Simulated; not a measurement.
Results of a calculation; reference values are marked as such.
Ar, 18 electrons, occupied as [Ar]. Code: a radial shooting solver on a logarithmic mesh with Libxc functionals. Model: non-relativistic Kohn-Sham, LDA (Slater exchange, VWN5 correlation), spin-polarised, spherical densities, point nucleus.

Normalised radial functions P(r) = r R(r), r in bohr:

r            2p       3s       4s
0.01205  0.0239   0.1351   0.0244
0.01607  0.0410   0.1668   0.0302
0.02161  0.0706   0.2012   0.0364
0.02882  0.1179   0.2318   0.0419
0.03875  0.1956   0.2519   0.0455
0.05168  0.3115   0.2481   0.0448
0.06948  0.4848   0.2042   0.0368
0.09267  0.7124   0.1080   0.0193
0.1246   0.9964  -0.0498  -0.0093
0.1662   1.2820  -0.2394  -0.0435
0.2234   1.5075  -0.4105  -0.0742
0.298    1.5679  -0.4632  -0.0827
0.4006   1.4026  -0.3133  -0.0536
0.5344   1.0465   0.0418   0.0130
0.7184   0.6093   0.5044   0.0958
0.9582   0.2678   0.8446   0.1454
1.288    0.0779   0.9100   0.1218
1.718    0.0144   0.7083   0.0195
2.31     0.0013   0.4009  -0.1326
3.081    0.0001   0.1659  -0.2751
4.143    0.0000   0.0446  -0.3662
5.525    0.0000   0.0075  -0.3771
7.428    0.0000   0.0006  -0.3211
9.908    0.0000   0.0000  -0.2358
13.32    0.0000   0.0000  -0.1484
17.77    0.0000   0.0000  -0.0804
23.89    0.0000   0.0000  -0.0346

2p: eigenvalue -229.76 eV, 0 radial nodes, <r> = 0.378 bohr, 90 % of the charge inside 0.627 bohr. 3s: eigenvalue -24.038 eV, 2 radial nodes at r = 0.115, 0.520 bohr, <r> = 1.41 bohr, 90 % of the charge inside 2.15 bohr. 4s (empty): eigenvalue -0.259 eV, 3 radial nodes at r = 0.114, 0.509, 1.79 bohr, <r> = 7.42 bohr, 90 % of the charge inside 12.5 bohr.

Timing: the run behind this took 1 s on one thread (processor not recorded).
